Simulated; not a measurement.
`C[Si]1(C)CO1` + `[CH3][Ge]([OH])([OH])[OH]` → `C[O][Ge]([CH3])([OH])[OH]` + `C[SiH]1CO1`  (substitution at a C–Si bond)

Computed with an electronic-structure code on PBE0-D4/def2-TZVP structures; ΔE is electronic, products minus reactants. CCSD(T)/CBS is the MP2 limit (def2-TZVPP, def2-QZVPP) plus CCSD(T) − MP2 in def2-TZVPP, frozen cores. DFT in def2-TZVPP. B3LYP here is the variant with VWN-RPA as its local correlation; programs differ in this. For Ge outer-core shells are correlated without core-valence functions, which leaves a few kJ/mol of doubt a bond. Scalar relativity is left out up to krypton. One conformer a species, not always the lowest.

| level | ΔE (kJ/mol) | difference from CCSD(T)/CBS |
| --- | --- | --- |
| PBE-D4 | 106.7 | -2.5 |
| r2SCAN-D4 | 109.2 | 0.0 |
| B3LYP-D4 | 102.3 | -6.9 |
| ωB97X-V | 103.0 | -6.2 |
| ωB97M-V | 108.9 | -0.3 |
| B2PLYP | 104.7 | -4.5 |
| PBE | 106.2 | -3.0 |
| HF/def2-TZVPP | 94.6 | -14.6 |
| MP2/def2-TZVPP | 112.5 | 3.3 |
| SCS-MP2/def2-TZVPP | 104.4 | -4.8 |
| CCSD/def2-TZVPP | 104.8 | -4.4 |
| CCSD(T)/def2-TZVPP | 105.4 | -3.8 |
| MP2/def2-QZVPP | 114.6 | 5.4 |
| HF/CBS(def2) | 94.3 | -14.9 |
| MP2/CBS(def2) | 116.3 | 7.1 |
| CCSD/CBS(def2) | 108.6 | -0.6 |
| CCSD(T)/CBS | 109.2 | 0 |

Largest T1 diagnostic among the species: 0.013.

In def2-TZVPP, CCSD(T) changes the Hartree–Fock value by +10.8 kJ/mol (the triples alone add +0.6 kJ/mol) and MP2 changes it by +17.9 kJ/mol.

CCSD(T)/CBS has its own doubt, a few kJ/mol and more with outer-core shells, so smaller differences from it don't rank the levels.

Wall times of runs on species here (10 to 14 atoms): PBE-D4/def2-TZVPP single point (4 runs), 2.4 to 4.5 s each on 2 to 4 threads, plus one NVIDIA H100 GPU for one of the runs; PBE0-D4/def2-TZVP vibrational analysis (3 runs), 2.3 to 5.2 min each on 2 to 4 threads. They ran on various AMD EPYC and Arm Neoverse processors. The hosts and some GPUs were shared with other jobs. The program was a development build.
